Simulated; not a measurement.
Input (B3LYP-D3(BJ)/def2-TZVP):

Input:
```yaml
crystal:
  periodic: [false, false, false]
  atoms:
    - {symbol: B, position_ang: [0.35401500, 0.09380560, -0.50941929]}
    - {symbol: H, position_ang: [-0.31181935, -0.08561484, 0.46588200]}
basis:
  gaussian:
    orbitals: def2-TZVP
hamiltonian:
  xc: b3lyp
  dispersion: d3bj
total_charge: 1
magnetization: {spin_polarized: true, initial_magnetization: 1}
relax: {f_tol: 0.002, max_steps: 150}
```

End of the output:

```
integrals: 0.00 GiB planned
213 factors; their error is unknown
mean field: 0.07 GiB planned
mean field evaluation 1: about -678.2973 eV, gradient 7.8e0 eV
mean field evaluation 2: about -678.7160 eV, gradient 2.0e0 eV
mean field evaluation 4: about -678.7484 eV, gradient 6.6e-2 eV
mean field evaluation 8: about -678.7428 eV, gradient 2.5e-3 eV
mean field -678.74279952 eV, -24.9433378139 hartree, gradient 8.6e-5 eV, S^2 0.751990; 0 other end points of the search recorded, 0 dependent functions left out
the calculation of the forces begins
reference -678.74295528 eV, -24.9433435381 hartree; 3, 2 occupied and 34, 35 virtual orbitals, 213 factors
relax step   1: F+E_penalty+E_count = -678.75665393 eV  Δ(F+E_penalty+E_count) = +0.000e0 eV  max|allowed force component| = 1.824e-1 eV/Å  Δτ_max = 0.0000 Å  (24 SCF iters, accepted)
these checks for a lower state are left out or cut short: starts, cluster_reference, orbital_swaps, neighbouring_geometries, increment
integrals: 0.00 GiB planned
213 factors; their error is unknown
mean field: 0.07 GiB planned
mean field evaluation 16: about -678.7438 eV, gradient 3.2e-5 eV
mean field -678.74377763 eV, -24.9433737589 hartree, gradient 6.2e-6 eV, S^2 0.752064; 0 other end points of the search recorded, 0 dependent functions left out
the calculation of the forces begins
reference -678.74393353 eV, -24.9433794881 hartree; 3, 2 occupied and 34, 35 virtual orbitals, 213 factors
relax step   2: F+E_penalty+E_count = -678.75763876 eV  Δ(F+E_penalty+E_count) = -9.848e-4 eV  max|allowed force component| = 5.879e-2 eV/Å  Δτ_max = 0.0033 Å  (29 SCF iters, accepted)
these checks for a lower state are left out or cut short: starts, cluster_reference, orbital_swaps, neighbouring_geometries, increment
integrals: 0.00 GiB planned
213 factors; their error is unknown
mean field: 0.07 GiB planned
mean field -678.74389141 eV, -24.9433779401 hartree, gradient 1.5e-5 eV, S^2 0.752101; 0 other end points of the search recorded, 0 dependent functions left out
the calculation of the forces begins
reference -678.74404737 eV, -24.9433836717 hartree; 3, 2 occupied and 34, 35 virtual orbitals, 213 factors
relax step   3: F+E_penalty+E_count = -678.75775605 eV  Δ(F+E_penalty+E_count) = -1.173e-4 eV  max|allowed force component| = 9.125e-4 eV/Å  Δτ_max = 0.0016 Å  (23 SCF iters, accepted)
integrals: 0.00 GiB planned
213 factors; their error is unknown
mean field: 0.07 GiB planned
mean field evaluation 32: about -678.7487 eV, gradient 3.1e-1 eV
mean field -678.74389141 eV, -24.9433779401 hartree, gradient 1.5e-5 eV, S^2 0.752101; 1 other end points of the search recorded, 0 dependent functions left out
the calculation of the forces begins
reference -678.74404737 eV, -24.9433836717 hartree; 3, 2 occupied and 34, 35 virtual orbitals, 213 factors
Total energy: -678.75791201 eV, -24.9438931878 hartree
Atom 0 at     0.356776     0.094550    -0.513463 Å, force     0.000623     0.000168    -0.000912 eV/Å
Atom 1 at    -0.314580    -0.086359     0.469926 Å, force    -0.000623    -0.000168     0.000912 eV/Å
Dipole moment:     0.012687     0.003419    -0.018584 e Å
```
